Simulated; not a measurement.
Consider the formal hydrolysis of a C–C bond: `BCCBC` + H₂O → `CBCO` + `BC`.

Gas-phase electronic energies from the program, PBE0-D4/def2-TZVP geometries. CBS: MP2 limit from def2 TZ/QZ plus the TZ coupled-cluster correction, frozen cores. This one scheme is used for every species. DFT in def2-TZVPP. B3LYP here is the variant with VWN-RPA as its local correlation; programs differ in this. HSE06 is defined as in plane-wave codes. Each species was taken in one conformer, which may not be the lowest.

(1) Is it downhill or uphill in electronic energy at CCSD(T)/CBS, and by how much? (An estimate is asked.)

(2) What do these levels give: LDA (SPW92), PBE0-D4, r2SCANh-D4, HSE06-D4, ωB97M-V, r2SCAN, B3LYP, HSE06, HF/def2-SVP, MP2/def2-TZVPP, CCSD(T)/def2-TZVPP, HF/def2-QZVPP? (An estimate is asked.)

Largest T1 diagnostic among the species: 0.010.

## Answers

(1) Computed: Uphill: ΔE = +11.7 kcal/mol.

(2) The calculation gave: LDA (SPW92) 9.4, PBE0-D4 9.6, r2SCANh-D4 9.3, HSE06-D4 9.5, ωB97M-V 9.2, r2SCAN 8.7, B3LYP 6.2, HSE06 8.5, HF/def2-SVP 4.1, MP2/def2-TZVPP 12.8, CCSD(T)/def2-TZVPP 10.9, HF/def2-QZVPP 5.7 kcal/mol.

From BLYP to BHLYP (50 % exact exchange), in def2-TZVPP and without D4, ΔE moves by +1.4 kcal/mol. At CCSD(T), def2-SVP lies −3.0 kcal/mol from the extrapolated value and def2-TZVPP −0.9 kcal/mol.

Wall times of runs on species here (3 to 15 atoms): PBE0-D4/def2-TZVPP single point (4 runs), 0.2 to 3.3 s each; PBE0-D4/def2-TZVP vibrational analysis (4 runs), 0.8 s to 3.6 min each. They ran on 2 to 4 threads of Arm Neoverse V1 or Arm Neoverse V2 (where recorded). Some hosts were shared with other jobs. The program was a development build.
